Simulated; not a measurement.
Reaction (redistribution): `CSB(O)Cl` + `FC(F)(F)C1=CC(C(F)(F)F)=[O+][Sn-]([Cl])[O]1` → `O[B-]1(Cl)OC(C(F)(F)F)=CC(C(F)(F)F)=[O+]1` + `C[S][Sn][Cl]`

Computed with an electronic-structure code on PBE0-D4/def2-TZVP structures; ΔE is electronic, products minus reactants. CCSD(T)/CBS is the MP2 limit (def2-TZVPP, def2-QZVPP) plus CCSD(T) − MP2 in def2-TZVPP, frozen cores. DFT in def2-TZVPP. def2 core potentials past Kr. For Sn outer-core shells are correlated without core-valence functions, which leaves a few kJ/mol of doubt a bond. One conformer a species, not always the lowest.

Task: Is it downhill or uphill in electronic energy at CCSD(T)/CBS, and by how much? (An estimate is asked.)

Result: The calculation gave: Uphill: ΔE = +0.22 eV.

Task: What do these levels give: PBE0-D4, ωB97M-V, r2SCAN, PBE0, HF/def2-TZVPP, SCS-MP2/def2-TZVPP, CCSD/def2-TZVPP, MP2/def2-QZVPP, SCS-MP2/def2-QZVPP, HF/CBS(def2), MP2/CBS(def2), CCSD/CBS(def2)? (An estimate is asked.)

Result: the program gave: PBE0-D4 0.09, ωB97M-V 0.17, r2SCAN 0.14, PBE0 0.08, HF/def2-TZVPP 0.22, SCS-MP2/def2-TZVPP 0.22, CCSD/def2-TZVPP 0.16, MP2/def2-QZVPP 0.23, SCS-MP2/def2-QZVPP 0.27, HF/CBS(def2) 0.25, MP2/CBS(def2) 0.25, CCSD/CBS(def2) 0.23 eV.

Largest T1 diagnostic among the species: 0.016.

In def2-TZVPP, CCSD(T) changes the Hartree–Fock value by −0.08 eV (the triples alone add −0.01 eV) and MP2 changes it by −0.05 eV. From PBE to PBE0 (25 % exact exchange), in def2-TZVPP and without D4, ΔE moves by −0.04 eV.

Wall-clock times of runs on species here (7 to 18 atoms): PBE0-D4/def2-TZVPP single point (4 runs), 2.1 to 7.5 s each on 2 to 11 threads, plus one NVIDIA H100 GPU for 2 of the runs; PBE0-D4/def2-TZVP vibrational analysis, 1.9 min on one NVIDIA H100 GPU, with 11 threads. They ran on AMD EPYC 7R13 or Arm Neoverse V1 (where recorded). Some hosts were shared with other jobs. The program was a development build.
